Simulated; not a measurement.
Am I, 95 electrons, occupied as [Rn] 5f7 7s2.

All-electron calculation, non-relativistic Kohn-Sham, PBE, spin-polarised, spherical densities, point nucleus; open shells are filled with parallel spins first (spin-orbit coupling, left out, can overturn this in heavy ions); relativity is left out, which matters for an element this heavy. Program: a radial shooting solver on a logarithmic mesh with Libxc functionals.

Energy parts (hartree):
| part | energy |
|---|---|
| total | -27700.3279 |
| kinetic | 27694.9290 |
| electron-nucleus | -65725.2291 |
| Hartree | 10789.2283 |
| exchange-correlation | -459.2561 |

Orbitals (lengths in bohr, moments of r in powers of bohr; r(90%) holds 90 % of the orbital's charge):
[
 {"orbital": "1s down", "occ.": "1", "eigenvalue (hartree)": "-3946.137", "<r^4>": "2.880e-07", "<1/r>": "94.44", "<r^2>": "0.0003383", "r(90%)": "0.0283"},
 {"orbital": "1s up", "occ.": "1", "eigenvalue (hartree)": "-3946.137", "<r^4>": "2.880e-07", "<1/r>": "94.44", "<r^2>": "0.0003383", "r(90%)": "0.0283"},
 {"orbital": "2s up", "occ.": "1", "eigenvalue (hartree)": "-688.7322", "<r^4>": "0.00004483", "<1/r>": "22.42", "<r^2>": "0.005182", "r(90%)": "0.102"},
 {"orbital": "2s down", "occ.": "1", "eigenvalue (hartree)": "-688.7296", "<r^4>": "0.00004482", "<1/r>": "22.42", "<r^2>": "0.005182", "r(90%)": "0.102"},
 {"orbital": "2p up", "occ.": "3", "eigenvalue (hartree)": "-667.0861", "<r^4>": "0.00002773", "<1/r>": "22.47", "<r^2>": "0.003801", "r(90%)": "0.0903"},
 {"orbital": "2p down", "occ.": "3", "eigenvalue (hartree)": "-667.0847", "<r^4>": "0.00002773", "<1/r>": "22.47", "<r^2>": "0.003801", "r(90%)": "0.0903"},
 {"orbital": "3s up", "occ.": "1", "eigenvalue (hartree)": "-175.2480", "<r^4>": "0.001428", "<1/r>": "8.855", "<r^2>": "0.03107", "r(90%)": "0.240"},
 {"orbital": "3s down", "occ.": "1", "eigenvalue (hartree)": "-175.2087", "<r^4>": "0.001427", "<1/r>": "8.855", "<r^2>": "0.03107", "r(90%)": "0.240"},
 {"orbital": "3p up", "occ.": "3", "eigenvalue (hartree)": "-164.5851", "<r^4>": "0.001234", "<1/r>": "8.822", "<r^2>": "0.02830", "r(90%)": "0.233"},
 {"orbital": "3p down", "occ.": "3", "eigenvalue (hartree)": "-164.5490", "<r^4>": "0.001234", "<1/r>": "8.822", "<r^2>": "0.02830", "r(90%)": "0.233"},
 {"orbital": "3d up", "occ.": "5", "eigenvalue (hartree)": "-144.6632", "<r^4>": "0.0007822", "<1/r>": "8.777", "<r^2>": "0.02134", "r(90%)": "0.208"},
 {"orbital": "3d down", "occ.": "5", "eigenvalue (hartree)": "-144.6369", "<r^4>": "0.0007820", "<1/r>": "8.777", "<r^2>": "0.02134", "r(90%)": "0.208"},
 {"orbital": "4s up", "occ.": "1", "eigenvalue (hartree)": "-44.79768", "<r^4>": "0.02698", "<1/r>": "4.036", "<r^2>": "0.1381", "r(90%)": "0.498"},
 {"orbital": "4s down", "occ.": "1", "eigenvalue (hartree)": "-44.78338", "<r^4>": "0.02695", "<1/r>": "4.036", "<r^2>": "0.1381", "r(90%)": "0.498"},
 {"orbital": "4p up", "occ.": "3", "eigenvalue (hartree)": "-39.82037", "<r^4>": "0.02756", "<1/r>": "3.961", "<r^2>": "0.1382", "r(90%)": "0.502"},
 {"orbital": "4p down", "occ.": "3", "eigenvalue (hartree)": "-39.80498", "<r^4>": "0.02752", "<1/r>": "3.961", "<r^2>": "0.1381", "r(90%)": "0.502"},
 {"orbital": "4d up", "occ.": "5", "eigenvalue (hartree)": "-30.52633", "<r^4>": "0.02817", "<1/r>": "3.815", "<r^2>": "0.1360", "r(90%)": "0.507"},
 {"orbital": "4d down", "occ.": "5", "eigenvalue (hartree)": "-30.50752", "<r^4>": "0.02811", "<1/r>": "3.815", "<r^2>": "0.1359", "r(90%)": "0.507"},
 {"orbital": "4f up", "occ.": "7", "eigenvalue (hartree)": "-17.60757", "<r^4>": "0.02751", "<1/r>": "3.591", "<r^2>": "0.1256", "r(90%)": "0.505"},
 {"orbital": "4f down", "occ.": "7", "eigenvalue (hartree)": "-17.57725", "<r^4>": "0.02740", "<1/r>": "3.591", "<r^2>": "0.1255", "r(90%)": "0.505"},
 {"orbital": "5s up", "occ.": "1", "eigenvalue (hartree)": "-9.72020", "<r^4>": "0.4642", "<1/r>": "1.887", "<r^2>": "0.5766", "r(90%)": "1.01"},
 {"orbital": "5s down", "occ.": "1", "eigenvalue (hartree)": "-9.58477", "<r^4>": "0.4591", "<1/r>": "1.895", "<r^2>": "0.5733", "r(90%)": "1.01"},
 {"orbital": "5p up", "occ.": "3", "eigenvalue (hartree)": "-7.75893", "<r^4>": "0.5580", "<1/r>": "1.798", "<r^2>": "0.6264", "r(90%)": "1.06"},
 {"orbital": "5p down", "occ.": "3", "eigenvalue (hartree)": "-7.61642", "<r^4>": "0.5518", "<1/r>": "1.806", "<r^2>": "0.6226", "r(90%)": "1.06"},
 {"orbital": "5d up", "occ.": "5", "eigenvalue (hartree)": "-4.31392", "<r^4>": "0.8988", "<1/r>": "1.597", "<r^2>": "0.7739", "r(90%)": "1.20"},
 {"orbital": "5d down", "occ.": "5", "eigenvalue (hartree)": "-4.15791", "<r^4>": "0.8933", "<1/r>": "1.605", "<r^2>": "0.7698", "r(90%)": "1.20"},
 {"orbital": "6s up", "occ.": "1", "eigenvalue (hartree)": "-1.35805", "<r^4>": "12.45", "<1/r>": "0.7956", "<r^2>": "2.931", "r(90%)": "2.31"},
 {"orbital": "6s down", "occ.": "1", "eigenvalue (hartree)": "-1.25149", "<r^4>": "13.65", "<1/r>": "0.7762", "<r^2>": "3.057", "r(90%)": "2.36"},
 {"orbital": "6p up", "occ.": "3", "eigenvalue (hartree)": "-0.82007", "<r^4>": "21.63", "<1/r>": "0.6994", "<r^2>": "3.777", "r(90%)": "2.65"},
 {"orbital": "6p down", "occ.": "3", "eigenvalue (hartree)": "-0.73679", "<r^4>": "24.71", "<1/r>": "0.6761", "<r^2>": "4.010", "r(90%)": "2.74"},
 {"orbital": "5f up", "occ.": "7", "eigenvalue (hartree)": "-0.39813", "<r^4>": "6.253", "<1/r>": "1.113", "<r^2>": "1.720", "r(90%)": "1.89"},
 {"orbital": "5f down", "occ.": "0", "eigenvalue (hartree)": "-0.24681", "<r^4>": "8.905", "<1/r>": "1.086", "<r^2>": "1.923", "r(90%)": "2.01"},
 {"orbital": "7s up", "occ.": "1", "eigenvalue (hartree)": "-0.12242", "<r^4>": "981.9", "<1/r>": "0.2602", "<r^2>": "25.22", "r(90%)": "6.91"},
 {"orbital": "7s down", "occ.": "1", "eigenvalue (hartree)": "-0.11500", "<r^4>": "1122", "<1/r>": "0.2510", "<r^2>": "26.98", "r(90%)": "7.15"}
]

The highest occupied level is 7s down at -3.129 eV. The configuration is held as typed, so some empty levels lie below it. The spin density at the nucleus is 0.654 e/bohr^3 (1s 0.006, 2s -0.400, 3s -1.053, 4s 0.245, 5s -4.775, 6s 5.918, 7s 0.713). Virial ratio -V/T = 2.00019. Summed over all electrons, <r^2> = 110.9 bohr^2, which gives a Langevin (diamagnetic) susceptibility term of -87.8 x 10^-6 cm^3/mol.

The calculation behind this needed 0.15 s of wall time on one thread (processor not recorded).
